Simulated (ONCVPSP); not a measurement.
What one change does to a pseudopotential (Cm (Z = 96), ONCV)

* Element: curium (Cm)
* Generator: ONCVPSP 4.0.1
* Type: optimised norm-conserving Vanderbilt (ONCV)
* Functional: PBE
* Relativity: fully relativistic
* Frozen core: [Xe] 4f14 5d10
* Valence charge: 18
* Reference configuration: 5f7 6s2 6p6 6d1 7s1.5 (charge +0.5)
* Partial waves: 6s+7s: rc 2.60 bohr, ncon 4, nbas 8, qcut 5 1/bohr, 2 projectors; 6p: rc 2.80 bohr, ncon 4, nbas 8, qcut 5.2 1/bohr, 2 projectors, debl 0.7 Ha; 6d: rc 2.80 bohr, ncon 4, nbas 8, qcut 4 1/bohr, 2 projectors, debl 3.1 Ha; 5f: rc 1.10 bohr, ncon 4, nbas 7, qcut 9.1 1/bohr, 3 projectors, debl 0.9 Ha
* Local potential: polynomial inside 0.85 bohr (lpopt 5, dvloc0 3 Ha)
* Core correction: polynomial model core, fcfact 0.4

Open shells are filled in proportion to 2j + 1.

In the p channel the program set the typed energies aside and used -0.963, 0.250 Ha (j = l + 1/2; the other j can differ).

Change: d: qcut 3.7.

Cutoffs: the cutoffs (Ha) at which the residual kinetic energy of the hardest occupied pseudo-wave falls to 1 and 0.1 mHa per electron; they do not see the model core or the augmentation charge, which bear on the density cutoff. Errors are all-electron minus pseudo energies relative to the spin-unpolarised reference configuration.

What does the change do?

The potential gets neither clearly harder nor softer (157 Ha and 180 Ha → 157 Ha and 180 Ha); both files keep a bound ghost (d, f, p, s); the number of tests with a reliable result goes from 4 to 2.

```tsv
quantity	base	changed
cutoff, loose	157 Ha	157 Ha
cutoff, tight	180 Ha	180 Ha
loose cutoff by channel	s 7.5 Ha, p 7.8 Ha, d 5.9 Ha, f 157 Ha	s 7.5 Ha, p 7.8 Ha, d 5.7 Ha, f 157 Ha
bound ghosts	s, p3/2, d5/2, f7/2, p1/2, d3/2, f5/2	s, p3/2, d5/2, f7/2, p1/2, f5/2
GHOST(+) flags under 300 eV	s at 54.6 eV	s at 54.6 eV
tests with a reliable result	4 of 4	2 of 4
error for 5f7 6s2 6p6 6d1 7s2, meV [ΔE -2.91 eV]	-0.2	-0.1
error for 5f7 6s2 6p6 6d1 7s1, meV [ΔE 4.25 eV]	-0.2	-0.2
s: phases at 2.64 bohr within 0.05 rad from the reference energy up to (Ha; the scan ends near 5)	1.7	1.7
p3/2: phases at 2.84 bohr within 0.05 rad from the reference energy up to (Ha; the scan ends near 5)	3.2	3.2
p1/2: phases at 2.84 bohr within 0.05 rad from the reference energy up to (Ha; the scan ends near 5)	2.9	2.9
d5/2: phases at 2.84 bohr within 0.05 rad from the reference energy up to (Ha; the scan ends near 5)	to the end of the scan	to the end of the scan
d3/2: phases at 2.84 bohr within 0.05 rad from the reference energy up to (Ha; the scan ends near 5)	to the end of the scan	to the end of the scan
f7/2: phases at 1.12 bohr within 0.05 rad from the reference energy up to (Ha; the scan ends near 5)	to the end of the scan	to the end of the scan
f5/2: phases at 1.12 bohr within 0.05 rad from the reference energy up to (Ha; the scan ends near 5)	to the end of the scan	to the end of the scan
rms error of d²Exc/dni dnj with the model core, mHa	2.19	2.19
```

 A true bound ghost makes a file unfit for plane-wave use even where its test errors are small: the radial tests pick states by their node count and pass the ghost by.

Cost: of two timed runs behind this, the shorter took 9.8 s of wall time and the longer 10 s, on one thread (processor not recorded).
